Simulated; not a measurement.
The helium ion He+, configuration 1s1 (the NIST ground configuration). All-electron calculation, non-relativistic Kohn-Sham, PBE, spin-polarised, spherical densities, point nucleus; open shells are filled with parallel spins first. Program: a radial shooting solver on a logarithmic mesh with Libxc functionals.

Normalised radial functions P(r) = r R(r), r in bohr:

r         1s up
0.04246  0.2223
0.046    0.2391
0.04943  0.2552
0.05355  0.2741
0.05755  0.2922
0.06234  0.3135
0.067    0.3337
0.07258  0.3574
0.07799  0.3799
0.08449  0.4061
0.0908   0.4308
0.09836  0.4596
0.1057   0.4866
0.1145   0.5177
0.1231   0.5468
0.1333   0.5801
0.1433   0.6108
0.1552   0.6458
0.1668   0.6778
0.1807   0.7138
0.1942   0.7463
0.2103   0.7822
0.226    0.8142
0.2448   0.8488
0.2631   0.8789
0.285    0.9106
0.3063   0.9371
0.3318   0.9639
0.3566   0.9851
0.3863   1.0048
0.4151   1.0185
0.4497   1.0288
0.4833   1.0331
0.5236   1.0319
0.5626   1.0250
0.6095   1.0106
0.655    0.9913
0.7096   0.9628
0.7625   0.9308
0.826    0.8885
0.8877   0.8447
0.9616   0.7905
1.033    0.7373
1.119    0.6744
1.203    0.6154
1.303    0.5485
1.401    0.4881
1.517    0.4223
1.63     0.3652
1.766    0.3052
1.898    0.2551
2.056    0.2047
2.21     0.1645
2.394    0.1258
2.572    0.0965
2.787    0.0698
2.995    0.0507

1s up: eigenvalue -42.039 eV, 0 radial nodes, <r> = 0.761 bohr, 90 % of the charge inside 1.36 bohr.

The calculation behind this took 0.06 s of wall time on one thread (processor not recorded).
